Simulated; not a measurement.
Results of a calculation; reference values are marked as such.
Ionisation of neutral seaborgium, [Rn] 5f14 6d4 7s2, to [Rn] 5f14 6d3 7s2 as the strength of local exchange is varied. Level of theory: Dirac Kohn-Sham, Slater X-alpha exchange (alpha = 2/3 is LDA exchange), no correlation, spin-unpolarised, spherical densities, finite nucleus; open shells fill j = l - 1/2 first; Fermi nuclear charge, rms radius 5.97 fm (estimated from 0.836 A^(1/3) + 0.57 fm) (a radial shooting solver on a logarithmic mesh with Libxc functionals).

| alpha | E(Sg) (hartree) | exchange (hartree) | IE (eV) | -e of the level emptied (eV) | <r> of it (bohr) |
|---|---|---|---|---|---|
| 0.611 | -40664.7220 | -546.8953 | 6.549 | 2.659 (6d3/2) | 2.365 |
| 0.667 | -40714.8793 | -597.8002 | 7.125 | 3.129 (6d3/2) | 2.316 |
| 0.766 | -40803.7106 | -688.1118 | 8.196 | 4.023 (6d3/2) | 2.239 |
| 0.833 | -40863.9447 | -749.4629 | 8.959 | 4.672 (6d3/2) | 2.192 |
| 0.981 | -40997.3308 | -885.6452 | 10.748 | 6.226 (6d3/2) | 2.098 |

NIST Atomic Spectra Database: 7.8 +/- 0.5 eV (semi-empirical). The Delta-SCF value meets it near alpha = 0.73. Spin polarisation and multiplet splitting are left out, so open shells lie too high by an amount that depends on their filling.

Beside tabulated values, note that spin-unpolarised runs miss the spin-polarisation part of the exchange energy of open shells.

Cost: 10 timed runs behind this took 0.2 to 0.23 s of wall time each (median 0.22 s), on one thread (processor not recorded).
